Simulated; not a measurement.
The gradient vanishes at this geometry of C2H9BN (charge -1) (point group Cs).

```xyz
13

C     -1.3548    -0.2022    -0.1778
B      0.9487    -1.1096     0.0161
C      0.4184     1.3164     0.0016
N      0.0231     0.0295    -0.4782
H     -1.6630    -1.1753    -0.5720
H     -1.5652    -0.2151     0.9184
H     -2.0046     0.5733    -0.6192
H      0.5806    -2.1870    -0.4672
H      0.8962    -1.1965     1.2707
H      2.1172    -0.8710    -0.3117
H      1.4653     1.5039    -0.2554
H      0.3347     1.4121     1.1107
H     -0.1967     2.1217    -0.4362
```
Charge -1, spin multiplicity 1.

Task: A frequency calculation with PBE0-D3(BJ)/def2-TZVPD, restricted follows. What does it show?

Result: Minimum. Vibrational wavenumbers (cm⁻¹): 229, 259, 279, 316, 365, 416 (the lowest ones). The finite-difference Hessian keeps the D3 coordination weights fixed. Another start of this set ends 0.99 eV lower at this level (C[BH-](C)N; C1).
